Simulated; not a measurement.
Results of a calculation; reference values are marked as such.
All-electron atom: Pu in [Rn] 5f6 7s2. Code: a radial shooting solver on a logarithmic mesh with Libxc functionals. Model: scalar-relativistic Kohn-Sham, BP86, spin-polarised, spherical densities, finite nucleus; open shells are filled with parallel spins first (spin-orbit coupling, left out, can overturn this in heavy ions); Fermi nuclear charge, rms radius 5.8948 fm.

Normalised radial functions P(r) = r R(r), r in bohr:

```
   r/bohr * 6s up, o 7s down, + 5f down (the largest magnitude, 0.978, reaches the edge; | marks zero, & curves that meet)
 0.002269                             +o *
  0.00315                             +o *
 0.004339                             +o  *
 0.005975                             +o  *
 0.008294                             +o *
  0.01142                             & *
  0.01573                             &
  0.02184                          * o+
  0.03007                        *   o+
  0.04141                        *   o+
  0.05749                            *o+
  0.07917                             |o + *
    0.109                             | o  +  *
   0.1513                             o*       +
   0.2084                    *     o  |           +
    0.287                     *     o |         +
   0.3984                             | &     *
   0.5487                  +          |   o          *
   0.7556        +                   &|
    1.041     +*               o      |
    1.445  *      +               o   |
    1.989             * +             |    o
     2.74                    +   *    |            o
    3.803                        +   *|              o
    5.237                          +  *          o
    7.212                           + *    o
    10.01                            +*o
    13.79                             &
```

6s up: eigenvalue -50.011 eV, 5 radial nodes at r = 0.0148, 0.0611, 0.157, 0.346, 0.748 bohr, <r> = 1.41 bohr, 90 % of the charge inside 2.01 bohr. 7s down: eigenvalue -3.734 eV, 6 radial nodes at r = 0.0148, 0.0611, 0.157, 0.343, 0.728, 1.71 bohr, <r> = 4.24 bohr, 90 % of the charge inside 6.24 bohr. 5f down (empty): eigenvalue -0.116 eV, 1 radial node at r = 0.418 bohr, <r> = 1.62 bohr, 90 % of the charge inside 2.80 bohr.

Timing: the run behind this took 0.34 s of wall time on one thread (processor not recorded).
